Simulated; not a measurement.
Question: Charge is removed step by step from the 5d down level of Hg+, starting from [Xe] 4f14 5d(up 5, down 5) 6s1. Code: a radial shooting solver on a logarithmic mesh with Libxc functionals. Model: scalar-relativistic Kohn-Sham, PBE, spin-polarised, spherical densities, point nucleus; open shells are filled with parallel spins first (spin-orbit coupling, left out, can overturn this in heavy ions). At the starting occupation the eigenvalue is -18.654 eV. Estimate the energy to remove one whole electron from this level, the eigenvalue at the end, and how far E(n) bends from a straight line.

Answer: Delta-SCF 24.721 eV; final eigenvalue -31.006 eV; the deviation from the straight line is -1.544 eV at 0.5 electron removed, the largest on the grid computed. Slater's transition state (half an electron removed) gives 24.674 eV. Integrating minus the eigenvalue over the occupation (Janak's theorem) gives 24.726 eV. In this scalar-relativistic scheme the density is built from large components alone, so the theorem holds only approximately. The mean slope of the eigenvalue, de/dn, is 12.4 eV per electron.

Timing: 5 timed runs behind this needed 0.17 to 0.18 s of wall time each (median 0.18 s), on one thread (processor not recorded).
